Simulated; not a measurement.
Reactions of ClH₃S₂Si, SMILES `S[SiH](S)Cl`.

Program: an electronic-structure code. Geometries: PBE0-D4/def2-TZVP. ΔE: electronic, gas phase. CBS: MP2 limit from def2 TZ/QZ plus the TZ coupled-cluster correction, frozen cores. This one scheme is used for every species. DFT in def2-TZVPP. No spin–orbit coupling; open shells (•) take unrestricted orbitals. def2 core potentials past Kr. For Ga, In outer-core shells are correlated without core-valence functions, which leaves a few kJ/mol of doubt a bond. Scalar relativity is left out up to krypton. Each species was taken in one conformer, which may not be the lowest.

```json
{"reaction": "`S[SiH](S)Cl` + `[CH3][In]([NH2])[Cl]` → `N[SiH](S)Cl` + `[CH3][In]([SH])[Cl]`", "CCSD(T)/CBS(def2) (eV)": "-0.91"}
{"reaction": "`S[SiH](S)Cl` + H₂O → `O[SiH](S)S` + HCl", "CCSD(T)/CBS(def2) (eV)": "-0.03"}
{"reaction": "`S[SiH](S)Cl` + `C=CC(O)(F)F` → `O[SiH](S)S` + `C=CC(F)(F)Cl`", "CCSD(T)/CBS(def2) (eV)": "0.34"}
{"reaction": "`S[SiH](S)Cl` + H₂O → `O[SiH](S)Cl` + H₂S", "CCSD(T)/CBS(def2) (eV)": "?"}
{"reaction": "`S[SiH](S)Cl` + NH₃ → `N[SiH](S)Cl` + H₂S", "CCSD(T)/CBS(def2) (eV)": "?"}
{"reaction": "`S[SiH](S)Cl` → `[SH]`• + `S[SiH]Cl`•", "CCSD(T)/CBS(def2) (eV)": "4.03"}
{"reaction": "`S[SiH](S)Cl` → `SS` + `[SiH]Cl`", "CCSD(T)/CBS(def2) (eV)": "3.74"}
{"reaction": "`S[SiH](S)Cl` + `[OH][GaH2]` → `S[SiH](Cl)[O][GaH2]` + H₂S", "CCSD(T)/CBS(def2) (eV)": "-0.73"}
{"reaction": "`S[SiH](S)Cl` + CH₄ → `C[SiH](S)S` + HCl", "CCSD(T)/CBS(def2) (eV)": "?"}
{"reaction": "`S[SiH](S)Cl` + `BNC(O)F` → `O[SiH](S)Cl` + `BNC(F)S`", "CCSD(T)/CBS(def2) (eV)": "-0.29"}
```

(1) Fill in the missing values. (Estimate.)

Largest T1 diagnostic: 0.015, for `[OH][GaH2]`.

## Answers

(1) The calculation gave: `S[SiH](S)Cl` + H₂O → `O[SiH](S)Cl` + H₂S: -0.46 eV; `S[SiH](S)Cl` + NH₃ → `N[SiH](S)Cl` + H₂S: -0.07 eV; `S[SiH](S)Cl` + CH₄ → `C[SiH](S)S` + HCl: +0.97 eV.

Wall times of runs on species here (2 to 10 atoms): PBE0-D4/def2-TZVPP single point (22 runs), 0.2 to 7 s each; PBE0-D4/def2-TZVP relaxation (22 runs), 0.6 s to 3 min each; CCSD(T)/def2-TZVPP single point (22 runs), 0.25 s to 8.5 min each; PBE0-D4/def2-TZVP vibrational analysis (19 runs), 0.8 s to 4 min each. They ran on 2 to 4 threads of various AMD EPYC and Arm Neoverse processors (where recorded). Some hosts were shared with other jobs. The program was a development build.
